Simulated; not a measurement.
Question: The mean radii <r> (bohr) of the occupied orbitals of an atom or ion are listed with their occupations. All-electron calculation, scalar-relativistic Kohn-Sham, PBE, spin-polarised, spherical densities, point nucleus. Program: a radial shooting solver on a logarithmic mesh with Libxc functionals.

orbital  occ.      <r>
1s up       1  0.01044
1s down     1  0.01044
2s up       1  0.04386
2s down     1  0.04386
2p up       3  0.04359
2p down     3  0.04359
3s up       1   0.1142
3s down     1   0.1142
3p up       3   0.1232
3p down     3   0.1232
3d up       5   0.1133
3d down     5   0.1133
4s up       1   0.2441
4s down     1   0.2441
4p up       3   0.2720
4p down     3   0.2720
4d up       5   0.2808
4d down     5   0.2808
4f up       7   0.2679
4f down     7   0.2679
5s up       1   0.4860
5s down     1   0.4860
5p up       3   0.5602
5p down     3   0.5602
5d up       5   0.6371
5d down     5   0.6367
6s up       1    1.024
6s down     1    1.017
6p up       3    1.294
6p down     3    1.278
5f up       7   0.8040
5f down     7   0.7970
7s up       1    2.451
6d up       5    1.881

Name the element and its charge. Open shells, if any, are filled with parallel spins first.

Answer: Z = 108, hassium, charge +2: Hs2+ in [Rn] 5f14 6d5 7s1. The 1s radius gives Z: for a bare nucleus <r> = (2 gamma + 1)/(2Z) with gamma = sqrt(1 - (Z/c)^2), 0.01033 bohr for Z = 108, and screening makes it slightly larger (0.01044 here). The occupations add up to 106, and the charge is Z minus that.

Timing: the run behind this took 0.54 s on one thread (processor not recorded).
